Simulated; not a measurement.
Reactions of CH₇FSi₂ (`F[SiH2]C[SiH3]`).

Program: an electronic-structure code. Geometries: PBE0-D4/def2-TZVP. ΔE: electronic, gas phase. CCSD(T)/CBS is the MP2 limit (def2-TZVPP, def2-QZVPP) plus CCSD(T) − MP2 in def2-TZVPP, frozen cores. This one scheme is used for every species, atoms too. Open shells (•) are unrestricted, without spin–orbit coupling. def2 core potentials past Kr. For Ge, I, Zr outer-core shells are correlated without core-valence functions, so the limit isn't a true one: a few kJ/mol of doubt a bond, and 10 to 20 or more in all where bonds break to atoms. Scalar relativity is left out up to krypton. One conformer a species, not always the lowest.

(1) Order these by ΔE at CCSD(T)/CBS, lowest first. (Estimate.)
A. `F[SiH2]C[SiH3]` + `C[N](C)[Zr]([F])([F])[I]` → `[SiH3]C[SiH2]I` + `C[N](C)[Zr]([F])([F])[F]`
B. `F[SiH2]C[SiH3]` + `[OH][AlH][SiH3]` → `[SiH3]C[O][AlH][SiH3]` + `F[SiH3]`
C. `F[SiH2]C[SiH3]` + `C[NH][GeH3]` → `C[N]([GeH3])[SiH2]F` + `C[SiH3]`
D. `F[SiH2]C[SiH3]` + H• → `F[SiH2]C[SiH2]`• + H₂
E. `F[SiH2]C[SiH3]` + NH₃ → `NC[SiH2]F` + SiH₄
F. `F[SiH2]C[SiH3]` + `OC(O)F` → `OC(F)O[SiH2]F` + `C[SiH3]`
G. `F[SiH2]C[SiH3]` + `BC(=C)O` → `BC(=C)O[SiH2]F` + `C[SiH3]`

Largest T1 diagnostic: 0.016, for `C[N](C)[Zr]([F])([F])[F]`.

Results:

(1) F (-99.8 kJ/mol), G (-88.5 kJ/mol), C (-75.4 kJ/mol), D (-49.6 kJ/mol), A (+35.3 kJ/mol), E (+101.5 kJ/mol), B (+130.3 kJ/mol).

Wall times of runs on species here: PBE0-D4/def2-TZVP vibrational analysis (14 runs), 0.15 s to 6.5 min each. They ran on 2 to 4 threads of various AMD EPYC, Arm Neoverse and Intel Xeon processors (where recorded), plus one NVIDIA H100 GPU for 3 of the runs. Some shared hosts and GPUs; development build.
